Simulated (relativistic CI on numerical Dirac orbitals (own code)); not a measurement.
**Th3+: N4,5 absorption edge**

Computed with this model: Dirac-Coulomb-Breit CI, separate exchange-only KLI orbitals for each configuration, a model potential for QED, valence Slater integrals scaled by 0.8, multiplet model of core-to-valence dipole absorption; configurations [Rn] 5f → [Kr] 4d9 4f14 5s2 5p6 5d10 5f2 6s2 6p6; 300 K; Lorentzian 3 eV and Gaussian 0.5 eV FWHM. Energies are those of the free ion, without screening or charge transfer. The branching ratio is the share of the lower-energy edge in the whole absorption, uncertain by about 0.02 where the edges overlap. S is read from ⟨S²⟩ = S(S + 1).

free ion: ground-state S = 0.50, centroid 691.22 eV, branching ratio 0.686. Peaks (eV, height): 679.5 (100), 716.5 (46).

The statistical ratio of this edge is 3/5 = 0.600. Values above it arise where the holes sit mainly in the j = l + 1/2 valence subshell or the ground state has high spin; values below it where core-valence Coulomb terms move weight to the upper edge, as in nearly empty shells. At deep edges of heavy elements the radial integrals of the two core levels differ, which raises the baseline.

Strongest unbroadened transitions for free ion:

```csv
Energy (eV),Relative strength
678.60,4.7
678.64,27.1
679.09,32.2
679.37,4.5
679.41,100.0
679.46,30.6
679.57,41.4
679.98,19.9
680.08,92.8
680.48,43.4
715.97,55.2
716.07,38.1
716.49,18.0
716.64,22.7
716.74,14.0
716.92,7.3
716.97,9.8
717.85,12.9
```
